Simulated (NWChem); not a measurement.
```csv
,SMILES,formula,geometry optimised at
A,O=C1OC(C)O1,C3H4O3,PBE0/def2-SVP
B,CB(N)F,CH5BFN,PBE-D3(BJ)/def2-SVP
C,O[Si][SiH3],"Si2H4O, singlet",PBE-D3(BJ)/def2-SVP
D,CC(=O)OBF,C2H4BFO2,PBE0/def2-SVP
```

### Question
Rank by dipole moment, lowest first, as NWChem gives it at TPSS/aug-cc-pVDZ. Flexible species stand in one conformer each, which need not be the lowest.

### Answer
C (0.85 D), B (2.15 D), D (2.74 D), A (4.35 D)
